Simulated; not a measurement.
Valence configurations of the curium ion Cm+ (all share [Rn]). All-electron calculation, scalar-relativistic Kohn-Sham, LDA (Slater exchange, Perdew-Wang correlation), spin-polarised, spherical densities, finite nucleus; open shells are filled with parallel spins first (spin-orbit coupling, left out, can overturn this in heavy ions); Fermi nuclear charge, rms radius 5.8153 fm. Program: a radial shooting solver on a logarithmic mesh with Libxc functionals. Energies are relative to 5f7 7s2; eigenvalues in eV for spin up.

\begin{tabular}{lrrrrrr}
valence & E (eV) & moment (Bohr magnetons) & e(5f) & e(6d) & e(7p) & e(7s) \\ \hline
5f7.5 7s1.5 & -0.597 & 7 & -13.413 & - & - & -10.400 \\
5f8 7s1 & -0.458 & 7 & -10.804 & - & - & -9.818 \\
5f7 7s2 & 0.000 & 7 & -16.191 & - & - & -10.960 \\
5f7 6d1 7s1 & 0.773 & 9 & -14.718 & -8.715 & - & -10.661 \\
5f7 7s1.5 7p0.5 & 2.082 & 8 & -16.934 & - & -6.665 & -11.613 \\
5f7.5 7s0.5 7p1 & 3.533 & 8 & -14.887 & - & -6.746 & -11.462 \\
5f7 7s1 7p1 & 3.931 & 9 & -17.616 & - & -7.133 & -12.189 \\
5f6.5 7s2 7p0.5 & 5.746 & 7 & -19.724 & - & -6.920 & -12.142 \\
5f6.5 6d1 7s1 7p0.5 & 5.833 & 9 & -18.114 & -10.346 & -6.741 & -11.804 \\
5f6 6d1 7s2 & 8.211 & 7 & -20.213 & -10.695 & - & -11.712 \\
\end{tabular}

NIST lists [Rn] 5f7 7s2 as the ground configuration; this level of theory puts 5f7.5 7s1.5 lower, by 0.597 eV. The energies are those of spherical high-spin densities, not of single terms.

Time and hardware: 10 timed runs behind this took 0.32 to 0.35 s of wall time each (median 0.33 s), on one thread (processor not recorded).
